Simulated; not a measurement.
Two structures, one formula

Two relaxed structures of C2H5BO, singlet (PBE0-D4/def2-TZVP; forces vanish, vibrations not checked).

A:

```
9
angstrom
B -0.7160 0.7903 -0.5863
C -0.3029 0.6750 0.7680
C 0.6002 -0.4624 0.4692
O 0.3010 -0.4175 -1.0073
H -1.3485 1.2794 -1.4634
H -0.4249 1.1596 1.7220
H 1.6824 -0.3264 0.5672
H 0.3305 -1.4636 0.8315
H -0.1217 -1.2345 -1.3008
```

B:

```
9
angstrom
B -0.9303 1.2782 -0.5095
C -0.3082 0.5776 0.5056
C 0.6641 -0.5494 0.3385
O 0.6696 -1.0734 -0.9749
H -1.4872 1.8869 -1.3462
H -0.5512 0.8698 1.5287
H 1.6876 -0.2074 0.5210
H 0.4587 -1.3391 1.0751
H -0.2031 -1.4432 -1.1383
```

Computed with an electronic-structure code (basis: def2-TZVPP); correlated methods freeze the cores. B3LYP uses VWN-RPA correlation.

(1) Which structure is lower at CCSD(T), and by how much? (An estimate is asked for; the value comes from the calculation.)

(2) Do the other methods give the same order? (A judgement: the text doesn't fix the answer.)

No T1 diagnostic of these runs exceeds 0.013.

Results:

(1) The calculation gives: A, by 5.22 kcal/mol (electronic energy, against the other). By their contacts, A is C₂H₅BO ([BH]1[CH][CH2][OH]1) and B is C₂H₅BO ([BH][CH][CH2][OH]).

(2) The calculation gives: Not all: HF gives the other order.

```
   method  E(B) − E(A) (kcal/mol)
   PBE-D4                    6.18
r2SCAN-D4                    5.12
  PBE0-D4                    5.81
 B3LYP-D4                    2.47
  wB97M-V                    5.07
       HF                   -2.39
      MP2                    6.69
     CCSD                    3.96
  CCSD(T)                    5.22
```

Labels in which every atom is bracketed show which atoms are joined, not bond orders.

For scale, one of the runs: CCSD(T)/def2-TZVPP, 194 basis functions, launched by `dft run in.yaml --threads 2 --pin off --events-out ev --progress --plain --max-ram 4352MiB`. Hardware: 2 CPU threads of an Arm Neoverse V1, shared host. Wall time 65 s; peak host memory 2.3 GiB.
